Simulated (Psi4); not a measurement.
C₅H₇O₂, charge -1, singlet, geometry from GFN2-xTB (a state made from the parent by changing its charge) (a gas-phase anion, which may not be bound at this level), atoms displaced at random by about 0.002 Å a coordinate; PBE0/STO-3G (Psi4 1.11).

The Psi4 input:
```
memory 2 GB

molecule mol {
-1 1
C     2.531905    0.469822    0.312727
C     1.234283   -0.281857   -0.074261
O     1.357166   -1.412062   -0.562590
C     0.069755    0.443111    0.200599
C    -1.268832    0.081454   -0.018898
C    -2.275213    1.172312    0.420054
O    -1.724809   -0.961069   -0.496728
H     3.398413   -0.142508    0.080414
H     2.536870    0.695665    1.379428
H     2.604055    1.408751   -0.235481
H     0.222388    1.430633    0.638361
H    -2.164460    1.385707    1.480534
H    -3.292618    0.837029    0.223164
H    -2.094864    2.099743   -0.132645
}

set {
  basis sto-3g
  reference rks
}

energy('pbe0')
print_variables()
```

The log (banner, timings and long lists left out):

```
   => Loading Basis Set <=

    Name: STO-3G
    Role: ORBITAL
    Keyword: BASIS

         ---------------------------------------------------------
                                   SCF
               by Justin Turney, Rob Parrish, Andy Simmonett
                          and Daniel G. A. Smith
                              RKS Reference
         ---------------------------------------------------------

  ==> Geometry <==

    Molecular point group: c1
    Full point group: C1

    Geometry (in Angstrom), charge = -1, multiplicity = 1:

       Center              X                  Y                   Z               Mass
    ------------   -----------------  -----------------  -----------------  -----------------
         C            2.543600657759     0.546197017971     0.347059052546    12.000000000000
         C            1.245978657759    -0.205481982029    -0.039928947454    12.000000000000
         O            1.368861657759    -1.335686982029    -0.528257947454    15.994914619570
         C            0.081450657759     0.519486017971     0.234931052546    12.000000000000
         C           -1.257136342241     0.157829017971     0.015434052546    12.000000000000
         C           -2.263517342241     1.248687017971     0.454386052546    12.000000000000
         O           -1.713113342241    -0.884693982029    -0.462395947454    15.994914619570
         H            3.410108657759    -0.066132982029     0.114746052546     1.007825032230
         H            2.548565657759     0.772040017971     1.413760052546     1.007825032230
         H            2.615750657759     1.485126017971    -0.201148947454     1.007825032230
         H            0.234083657759     1.507008017971     0.672693052546     1.007825032230
         H           -2.152764342241     1.462082017971     1.514866052546     1.007825032230
         H           -3.280922342241     0.913404017971     0.257496052546     1.007825032230
         H           -2.083168342241     2.176118017971    -0.098312947454     1.007825032230

  Running in c1 symmetry.

  Rotational constants: A =      0.18131  B =      0.05497  C =      0.04286 [cm^-1]
  Rotational constants: A =   5435.57182  B =   1647.99714  C =   1284.80232 [MHz]
  Nuclear repulsion =  280.484881083519610

  Charge       = -1
  Multiplicity = 1
  Electrons    = 54
  Nalpha       = 27
  Nbeta        = 27

  ==> Algorithm <==

  SCF Algorithm Type is DF.
  DIIS enabled.
  MOM disabled.
  Fractional occupation disabled.
  Guess Type is SAD.
  Energy threshold   = 1.00e-06
  Density threshold  = 1.00e-06
  Integral threshold = 1.00e-12

  ==> Primary Basis <==

  Basis Set: STO-3G
    Blend: STO-3G
    Number of shells: 28
    Number of basis functions: 42
    Number of Cartesian functions: 42
    Spherical Harmonics?: true
    Max angular momentum: 1

  ==> DFT Potential <==

   => LibXC <=

    Version 7.1.2
    S. Lehtola, C. Steigemann, M. J. T. Oliveira, and M. A. L. Marques,  SoftwareX 7, 1–5 (2018) (10.1016/j.softx.2017.11.002)

   => Composite Functional: PBE0 <=

    PBE0 Hyb-GGA Exchange-Correlation Functional

    C. Adamo and V. Barone,  J. Chem. Phys. 110, 6158 (1999) (10.1063/1.478522)
    M. Ernzerhof and G. E. Scuseria,  J. Chem. Phys. 110, 5029 (1999) (10.1063/1.478401)

    Deriv               =              1
    GGA                 =           TRUE
    Meta                =          FALSE

    Exchange Hybrid     =           TRUE
    MP2 Hybrid          =          FALSE

   => Exchange Functionals <=

    0.7500   Perdew, Burke & Ernzerhof

   => Exact (HF) Exchange <=

    0.2500               HF

   => Correlation Functionals <=

    1.0000   Perdew, Burke & Ernzerhof

   => LibXC Density Thresholds  <==

    XC_HYB_GGA_XC_PBEH:  1.00E-15

   => Molecular Quadrature <=

    Radial Scheme          =       TREUTLER
    Pruning Scheme         =           NONE
    Nuclear Scheme         =       TREUTLER

    Blocking Scheme        =         OCTREE
    BS radius alpha        =              1
    Pruning alpha          =              1
    Radial Points          =             75
    Spherical Points       =            302
    Total Points           =         295282
    Total Blocks           =           2241
    Max Points             =            256
    Max Functions          =             39
    Weights Tolerance      =       1.00E-15

   => Loading Basis Set <=

    Name: (STO-3G AUX)
    Role: JKFIT
    Keyword: DF_BASIS_SCF

  ==> Integral Setup <==

  SCF_SUBTYPE=INCORE selected. In-core MEM_DF algorithm will be used.
  Using in-core AOs.

  ==> MemDFJK: Density-Fitted J/K Matrices <==

    J tasked:                   Yes
    K tasked:                   Yes
    wK tasked:                   No
    Algorithm:                 Core
    Schwarz Cutoff:           1E-12
    Mask sparsity (%):       1.7007
    Fitting Condition:        1E-10

   => Auxiliary Basis Set <=

  Basis Set: (STO-3G AUX)
    Blend: DEF2-UNIVERSAL-JKFIT
    Number of shells: 217
    Number of basis functions: 655
    Number of Cartesian functions: 771
    Spherical Harmonics?: true
    Max angular momentum: 4

  Minimum eigenvalue in the overlap matrix is 1.9978052821E-01.
  Reciprocal condition number of the overlap matrix is 8.2773193720E-02.
    Using symmetric orthogonalization.

  ==> Pre-Iterations <==

  SCF Guess: Superposition of Atomic Densities via on-the-fly atomic UHF (no occupation information).

   -------------------------
    Irrep   Nso     Nmo
   -------------------------
     A         42      42
   -------------------------
    Total      42      42
   -------------------------

  ==> Iterations <==

                           Total Energy        Delta E     RMS |[F,P]|

   @DF-RKS iter SAD:  -337.15729777948701   -3.37157e+02   0.00000e+00
   @DF-RKS iter   1:  -340.09416891889106   -2.93687e+00   1.16865e-02 ADIIS/DIIS
   @DF-RKS iter   2:  -339.57226053542399    5.21908e-01   2.75520e-02 ADIIS/DIIS
   @DF-RKS iter   3:  -340.25082975189213   -6.78569e-01   3.14455e-03 ADIIS/DIIS
   @DF-RKS iter   4:  -340.25997705812728   -9.14731e-03   1.02298e-03 ADIIS/DIIS
   @DF-RKS iter   5:  -340.26111443145976   -1.13737e-03   8.28994e-05 DIIS
   @DF-RKS iter   6:  -340.26112024808720   -5.81663e-06   3.81646e-05 DIIS
   @DF-RKS iter   7:  -340.26112153067857   -1.28259e-06   1.85866e-05 DIIS
   @DF-RKS iter   8:  -340.26112195264227   -4.21964e-07   2.43417e-06 DIIS
   @DF-RKS iter   9:  -340.26112196057210   -7.92983e-09   1.50278e-07 DIIS
  Energy and wave function converged.

  ==> Post-Iterations <==

   Electrons on quadrature grid:
      Ntotal   =   53.9999723076 ; deviation = -2.769e-05

    Orbital Energies [Eh]
    ---------------------

    Doubly Occupied:

       1A    -18.614697     2A    -18.611630     3A     -9.844983
       4A     -9.844030     5A     -9.839019     6A     -9.837489
       7A     -9.706313     8A     -0.732785     9A     -0.722499
      10A     -0.524060    11A     -0.513411    12A     -0.440956
      13A     -0.309656    14A     -0.218517    15A     -0.214698
      16A     -0.210616    17A     -0.209046    18A     -0.193671
      19A     -0.168649    20A     -0.115558    21A     -0.067626
      22A     -0.067293    23A     -0.043166    24A     -0.022516
      25A      0.115726    26A      0.129919    27A      0.145703

    Virtual:

      28A      0.356477    29A      0.475116    30A      0.594499
      31A      0.642820    32A      0.645639    33A      0.661804
      34A      0.668891    35A      0.680060    36A      0.685036
      37A      0.711131    38A      0.727562    39A      0.803805
      40A      0.906947    41A      0.993623    42A      1.092633

    Final Occupation by Irrep:
              A
    DOCC [    27 ]
    NA   [    27 ]
    NB   [    27 ]

  @DF-RKS Final Energy:  -340.26112196057210

   => Energetics <=

    Nuclear Repulsion Energy =            280.4848810835196105
    One-Electron Energy =               -1034.5505849275496075
    Two-Electron Energy =                 449.6488712541579389
    DFT Exchange-Correlation Energy =     -35.8442893707001033
    Empirical Dispersion Energy =           0.0000000000000000
    VV10 Nonlocal Energy =                  0.0000000000000000
    Total Energy =                       -340.2611219605720976

Computation Completed

Properties will be evaluated at   0.000000,   0.000000,   0.000000 [a0]

Properties computed using the SCF density matrix

 Multipole Moments:

 ------------------------------------------------------------------------------------
     Multipole            Electronic (a.u.)      Nuclear  (a.u.)        Total (a.u.)
 ------------------------------------------------------------------------------------

 L = 1.  Multiply by 2.5417464519 to convert [e a0] to [Debye]
 Dipole X            :         -1.0630564            1.2092317            0.1461753
 Dipole Y            :         -6.6904544            7.7231216            1.0326672
 Dipole Z            :         -2.9822428            3.4395959            0.4573532
 Magnitude           :                                                    1.1388330

 ------------------------------------------------------------------------------------

  Variable Map:
  ----------------------------------------------------------------------------
  "CURRENT ENERGY"              =>    -340.261121960572
  "CURRENT REFERENCE ENERGY"    =>    -340.261121960572
  "DD SOLVATION ENERGY"         =>       0.000000000000
  "DFT FUNCTIONAL TOTAL ENERGY" =>    -340.261121960572
  "DFT TOTAL ENERGY"            =>    -340.261121960572
  "DFT VV10 ENERGY"             =>       0.000000000000
  "DFT XC ENERGY"               =>     -35.844289370700
  "GRID ELECTRONS ALPHA"        =>      26.999986153783
  "GRID ELECTRONS BETA"         =>      26.999986153783
  "GRID ELECTRONS TOTAL"        =>      53.999972307567
  "NUCLEAR REPULSION ENERGY"    =>     280.484881083520
  "ONE-ELECTRON ENERGY"         =>   -1034.550584927550
  "PCM POLARIZATION ENERGY"     =>       0.000000000000
  "PE ENERGY"                   =>       0.000000000000
  "SCF ITERATION ENERGY"        =>    -340.261121960572
  "SCF ITERATIONS"              =>       9.000000000000
  "SCF TOTAL ENERGY"            =>    -340.261121960572
  "TWO-ELECTRON ENERGY"         =>     449.648871254158
  "XC GRID RADIAL POINTS"       =>      75.000000000000
  "XC GRID SPHERICAL POINTS"    =>     302.000000000000
  "XC GRID TOTAL POINTS"        =>  295282.000000000000

  Array Variable Map:
  ----------------------------------------------------------------------------
  "CURRENT DIPOLE"              =>       0.146175337524 ... 0.457353175693 1 by 3
  "SCF DIPOLE"                  =>       0.146175337524 ... 0.457353175693 1 by 3
  "SCF TOTAL ENERGIES"          =>    -337.157297779487 ... -340.261121960572 1 by 10
```
